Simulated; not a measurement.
A set of 12 reactions (redistribution), with CCSD(T)/CBS values in kJ/mol:

| reaction | ΔE |
| --- | --- |
| `BCBC` + `C[CH2][Al]([F])[F]` → `BCBCC` + `[CH3][Al]([F])[F]` | -9.8 |
| `C[CH]([SiH3])[AlH][AlH2]` + `N[SiH](F)F` → `F[SiH](F)[AlH2]` + `C[CH]([SiH3])[AlH][NH2]` | -3.6 |
| `BN([SiH3])CC=C` + `[BH2][GeH2][Cl]` → `[SiH3][GeH2][Cl]` + `BN(B)CC=C` | -90.1 |
| `[MgH][O][SiH3]` + `CNB(F)F` → `[F][Mg][O][SiH3]` + `CNBF` | -41.4 |
| `[SiH3][O][Al]([SH])[Cl]` + `[NH2][Zn][SH]` → `[SH][Al]([SH])[Cl]` + `[NH2][Zn][O][SiH3]` | 79.7 |
| `C[O][Cd][NH2]` + `C[SiH](F)[SiH3]` → `[CH3][Cd][NH2]` + `CO[SiH](F)[SiH3]` | -91.6 |
| `O=C[SiH2]F` + `BS[SiH2][SiH2]C` → `C[SiH2][SiH2][SiH2]F` + `BSC=O` | 33.0 |
| `[F][Sn]([F])([F])[I]` + `C1=C[SiH2]O1` → `[F][SnH]([F])[I]` + `F[SiH]1C=CO1` | -111.2 |
| `CO[SiH](F)O[SiH2]F` + `[SH][Zr]([SH])([SH])[Cl]` → `CO[SiH](F)O[SiH2]Cl` + `[F][Zr]([SH])([SH])[SH]` | 35.6 |
| `BN=C=O` + `N[SiH2]S[SiH](N)Cl` → `O=C=NBCl` + `N[SiH2]S[SiH2]N` | 16.6 |
| `[OH][GeH]([OH])[OH]` + `F[Si]Cl` → `[OH][GeH]([OH])[F]` + `O[Si]Cl` | -4.3 |
| `[OH][Ge][O][SiH3]` + `[OH][Al-]1([F])[O]C(C(F)(F)F)=CC(C(F)(F)F)=[O+]1` → `[F][Ge][O][SiH3]` + `[OH][Al-]1([OH])[O]C(C(F)(F)F)=CC(C(F)(F)F)=[O+]1` | 28.7 |

Gas-phase electronic energies from the program, PBE0-D4/def2-TZVP geometries. CBS: MP2 limit from def2 TZ/QZ plus the TZ coupled-cluster correction, frozen cores. This one scheme is used for every species. DFT in def2-TZVPP. B3LYP here is the variant with VWN-RPA as its local correlation; programs differ in this. def2 core potentials past Kr. For Cd, Ge, I, Mg, Sn, Zr outer-core shells are correlated without core-valence functions, which leaves a few kJ/mol of doubt a bond. Scalar relativity is left out up to krypton. One conformer a species, not always the lowest.

Give the mean, mean absolute and largest difference (level minus CCSD(T)/CBS, kJ/mol) for: PBE-D4, r2SCAN-D4, B3LYP-D4, B2PLYP, PBE, PBE0, B3LYP, HF/def2-TZVPP, SCS-MP2/def2-TZVPP, CCSD/def2-TZVPP, HF/def2-QZVPP, MP2/def2-QZVPP, MP2/CBS(def2), CCSD/CBS(def2). (Estimate.)

The calculation gave: 
| level | mean | mean absolute | largest |
| --- | --- | --- | --- |
| PBE-D4 | -4.1 | 9.0 | -25.2 |
| r2SCAN-D4 | -2.4 | 5.4 | -18.1 |
| B3LYP-D4 | -1.7 | 4.8 | -9.0 |
| B2PLYP | -1.8 | 2.9 | -5.7 |
| PBE | -4.8 | 9.2 | -26.6 |
| PBE0 | -2.9 | 6.3 | -17.8 |
| B3LYP | -2.9 | 5.3 | -11.2 |
| HF/def2-TZVPP | 3.4 | 7.1 | 22.5 |
| SCS-MP2/def2-TZVPP | -0.2 | 2.7 | -5.7 |
| CCSD/def2-TZVPP | 0.3 | 2.7 | 11.2 |
| HF/def2-QZVPP | 3.3 | 6.4 | 17.2 |
| MP2/def2-QZVPP | -0.9 | 3.1 | -7.9 |
| MP2/CBS(def2) | -0.8 | 3.3 | -10.2 |
| CCSD/CBS(def2) | 0.5 | 1.3 | 3.7 |

The largest T1 diagnostic in the set is 0.018, for `[F][Zr]([SH])([SH])[SH]` (customary mark 0.02).

CCSD(T)/CBS is a level of theory with its own doubt, and the functionals carry their triple-zeta basis error, so these figures describe this set and don't rank the functionals.

Wall times of runs on species here (3 to 19 atoms): PBE-D4/def2-TZVPP single point (48 runs), 0.91 to 7 s each on 2 to 11 threads, plus one NVIDIA H100 GPU for 7 of the runs; B3LYP-D4/def2-TZVPP single point (48 runs), 1.2 to 15 s each on 2 to 11 threads, plus one NVIDIA H100 GPU for 7 of the runs; r2SCAN-D4/def2-TZVPP single point (48 runs), 1.7 to 13 s each on 2 to 11 threads, plus one NVIDIA H100 GPU for 7 of the runs; MP2/def2-QZVPP single point (41 runs), 5 to 46 s each on 2 to 11 threads, plus one NVIDIA H100 GPU for 8 of the runs; PBE0-D4/def2-TZVP relaxation (48 runs), 6 s to 4.6 min each on 2 to 11 threads, plus one NVIDIA H100 GPU for 8 of the runs; PBE0-D4/def2-TZVP vibrational analysis (37 runs), 9.5 s to 3.9 min each on 2 to 4 threads, plus one NVIDIA H100 GPU for one of the runs. They ran on various AMD EPYC, Arm Neoverse and Intel Xeon processors (where recorded). Some hosts and some GPUs were shared, and the program was a development build.
